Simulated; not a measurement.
Consider the substitution at a C–Si bond: `F[SiH](F)[CH2][GeH3]` + NH₃ → `N[CH2][GeH3]` + `F[SiH2]F`.

Calculated with an electronic-structure code (gas phase, PBE0-D4/def2-TZVP geometries, no zero-point term in ΔE). CCSD(T)/CBS adds triple-zeta CCSD(T) − MP2 to the extrapolated MP2 energy (def2 sets, frozen cores). This one scheme is used for every species. DFT in def2-TZVPP. For Ge outer-core shells are correlated without core-valence functions, which leaves a few kJ/mol of doubt a bond. Scalar relativity is left out up to krypton. One conformer a species, not always the lowest.

```tsv
level	ΔE (kcal/mol)
PBE-D4	26.5
ωB97M-V	27.3
B2PLYP	25.9
r2SCAN	27.7
CCSD/def2-TZVPP	26.5
MP2/def2-QZVPP	28.1
SCS-MP2/def2-QZVPP	26.4
HF/CBS(def2)	24.1
```

Q: What does CCSD(T)/CBS give? (Best estimate.)

A: the program gave: +27.4 kcal/mol. The listed levels differ from it by -0.9, -0.1, -1.5, 0.3, -0.9, 0.7, -1.0, -3.3 kcal/mol.

Largest T1 diagnostic among the species: 0.012.

In def2-TZVPP, CCSD(T) changes the Hartree–Fock value by +2.7 kcal/mol (the triples alone add +0.3 kcal/mol) and MP2 changes it by +3.6 kcal/mol. The D4 term adds +1.4 kcal/mol with B3LYP and +0.8 kcal/mol with PBE0; it sums over pairs of atoms, weighted by their polarisabilities, and B3LYP, whose exchange is more repulsive, gets the larger term.

B3LYP here is the variant with VWN-RPA as its local correlation; programs differ in this.

CCSD(T)/CBS has its own doubt, a few kJ/mol and more with outer-core shells, so smaller differences from it don't rank the levels.

Wall-clock times of runs on species here (4 to 11 atoms): PBE0-D4/def2-TZVPP single point (4 runs), 0.46 to 6.5 s each on 2 to 4 threads; MP2/def2-QZVPP single point (2 runs), 4.6 to 22 s each on 2 threads, plus one NVIDIA H100 GPU for one of the runs. They ran on various AMD EPYC, Arm Neoverse and Intel Xeon processors. The hosts and some GPUs were shared, so the times are rough. The program was a development build.
